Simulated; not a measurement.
Correlation energies from several functionals, in hartree. Species: Sr [Kr] 5s2; Ra+ [Rn] 7s1; Kr [Kr]; Ac+ [Rn] 7s2. All-electron calculation, non-relativistic Kohn-Sham, exchange-only PBE, spin-polarised, spherical densities, point nucleus. Program: a radial shooting solver on a logarithmic mesh with Libxc functionals. Every spin shell is full or empty, so the densities are truly spherical. Functionals are evaluated on that one density, not self-consistently.

| functional | Sr | Ra+ | Kr | Ac+ |
|---|---|---|---|---|
| PW92 | -3.4390 | -9.1456 | -3.2665 | -9.2502 |
| VWN5 | -3.4542 | -9.1818 | -3.2811 | -9.2864 |
| PZ | -3.4374 | -9.1564 | -3.2647 | -9.2618 |
| Chachiyo | -3.3904 | -9.0492 | -3.2189 | -9.1531 |
| PBE | -1.8461 | -5.4029 | -1.7610 | -5.4606 |
| PBEsol | -2.1112 | -6.0428 | -2.0113 | -6.1096 |
| P86 | -2.1101 | -6.0762 | -2.0036 | -6.1477 |
| PW91 | -2.0031 | -5.7948 | -1.9086 | -5.8576 |
| OP (B88) | -1.7647 | -4.6411 | -1.6873 | -4.6887 |
| revTPSS | -1.8804 | -5.4435 | -1.7920 | -5.5061 |
| SCAN | -1.8545 | -5.4374 | -1.7581 | -5.5083 |

Time and hardware: 4 timed runs behind this needed 0.15 to 0.26 s of wall time each, on one thread (processor not recorded).
